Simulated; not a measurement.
Computed with an electronic-structure code on PBE0-D4/def2-TZVP structures; ΔE is electronic, products minus reactants. CCSD(T)/CBS is the MP2 limit (def2-TZVPP, def2-QZVPP) plus CCSD(T) − MP2 in def2-TZVPP, frozen cores. This one scheme is used for every species. Functionals use def2-TZVPP. def2 core potentials past Kr. For Te outer-core shells are correlated without core-valence functions, which leaves a few kJ/mol of doubt a bond. One conformer a species, not always the lowest.

`B[Si](C)(O)F` + H₂Te → `C[Si](O)(F)[TeH]` + BH₃  (cleavage of the Si–B bond)

CCSD(T)/CBS gives -92.5 kJ/mol.

Q: Another level gave -91.0 kJ/mol. Which?
A. CCSD/def2-TZVPP
B. r2SCAN-D4/def2-TZVPP
C. PBE-D4/def2-TZVPP
D. MP2/def2-TZVPP

A: B. r2SCAN-D4 -91.0, MP2/def2-TZVPP -100.5, CCSD/def2-TZVPP -82.8, PBE-D4 -86.8 kJ/mol.

Largest T1 diagnostic among the species: 0.011.

The D4 term adds −7.4 kJ/mol with B3LYP and −3.9 kJ/mol with PBE0; it sums over pairs of atoms, weighted by their polarisabilities, and B3LYP, whose exchange is more repulsive, gets the larger term.

CCSD(T)/CBS has its own doubt, a few kJ/mol and more with outer-core shells, so smaller differences from it don't rank the levels.

B3LYP here is the variant with VWN-RPA as its local correlation; programs differ in this.

Wall times of runs on species here (3 to 11 atoms): PBE-D4/def2-TZVPP single point (4 runs), 0.3 to 2.4 s each; CCSD(T)/def2-TZVPP single point (4 runs), 0.75 s to 3.1 min each. They ran on 2 to 4 threads of AMD EPYC 9R14 or Arm Neoverse V1 (where recorded). Some hosts were shared, so the times are rough. The program was a development build.
